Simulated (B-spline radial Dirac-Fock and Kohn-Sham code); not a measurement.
**EELS cross sections of the Ag M1 edge**

System: the Ag atom in the configuration 1s2 2s2 2p6 3s2 3p6 3d10 4s2 4p6 4d10 5s1. Method: the first Born approximation with generalised oscillator strengths from a Dirac-Hartree-Slater potential (longitudinal and transverse terms; continuum final states only, so no white lines or fine structure). Computed with a radial B-spline solver. The edge is taken at 719.0 eV (tabulated value).

Edge shape dσ/dE in barn per eV:

```
E − edge (eV)  60 kV, 20 mrad  60 kV, 50 mrad  200 kV, 10 mrad
            1            4.27            6.93             2.46
            3            4.30            7.04             2.47
            6            4.29            7.09             2.46
           10            4.22            7.08             2.42
           15            4.12            7.00             2.36
           20            4.01            6.92             2.30
           30            3.82            6.79             2.19
           40            3.68            6.72             2.10
           50            3.55            6.62             2.04
           65            3.39            6.40             1.95
           80            3.23            6.14             1.86
          100            3.01            5.77             1.75
          125            2.74            5.32             1.60
          150            2.50            4.90             1.47
          200            2.11            4.20             1.25
          250            1.78            3.61             1.07
          300            1.51            3.11            0.918
```

For the first setting the maximum lies 3 eV above the edge. The intensity 300 eV above the edge is 35 % of the maximum.
